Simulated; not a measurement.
Hg I, 80 electrons, occupied as [Xe] 4f14 5d10 6s1 6d1 (not the ground configuration).

All-electron calculation, Dirac Kohn-Sham, revPBE, spin-unpolarised, spherical densities, point nucleus; open shells are shared between the two j in proportion to 2j + 1. Program: a radial shooting solver on a logarithmic mesh with Libxc functionals.

Energy parts (hartree):
| part | energy |
|---|---|
| total | -19662.2216 |
| kinetic | 22694.9725 |
| electron-nucleus | -49600.8426 |
| Hartree | 7617.5955 |
| exchange-correlation | -373.9471 |

Orbitals (lengths in bohr, moments of r in powers of bohr):
| orbital | occ. | eigenvalue (hartree) | <1/r> |
|---|---|---|---|
| 1s1/2 | 2 | -3052.256 | 97.68 |
| 2s1/2 | 2 | -540.6760 | 24.05 |
| 2p1/2 | 2 | -518.6299 | 23.98 |
| 2p3/2 | 4 | -447.0427 | 19.41 |
| 3s1/2 | 2 | -128.4544 | 8.822 |
| 3p1/2 | 2 | -118.5530 | 8.730 |
| 3p3/2 | 4 | -102.6954 | 7.537 |
| 3d3/2 | 4 | -86.35910 | 7.435 |
| 3d5/2 | 6 | -82.96228 | 7.166 |
| 4s1/2 | 2 | -28.41342 | 3.736 |
| 4p1/2 | 2 | -24.17225 | 3.625 |
| 4p3/2 | 4 | -20.34403 | 3.212 |
| 4d3/2 | 4 | -13.42754 | 3.011 |
| 4d5/2 | 6 | -12.71396 | 2.916 |
| 4f5/2 | 6 | -3.81518 | 2.553 |
| 4f7/2 | 8 | -3.66112 | 2.516 |
| 5s1/2 | 2 | -4.54923 | 1.523 |
| 5p1/2 | 2 | -3.15323 | 1.396 |
| 5p3/2 | 4 | -2.48374 | 1.243 |
| 5d3/2 | 4 | -0.62004 | 0.9200 |
| 5d5/2 | 6 | -0.55125 | 0.8811 |
| 6s1/2 | 1 | -0.42512 | 0.5065 |
| 6p1/2 | 0 | -0.19390 | 0.3855 |
| 6p3/2 | 0 | -0.15250 | 0.3345 |
| 6d3/2 | 0.4 | -0.02698 | 0.1161 |
| 6d5/2 | 0.6 | -0.02660 | 0.1146 |
| 7s1/2 | 0 | -0.06686 | 0.1494 |

The highest occupied level is 6d5/2 at -0.724 eV. The configuration is held as typed, so some empty levels lie below it. The density falls to 0.001 e/bohr^3 at r = 3.96 bohr.

The calculation behind this took 0.28 s of wall time on one thread (processor not recorded).
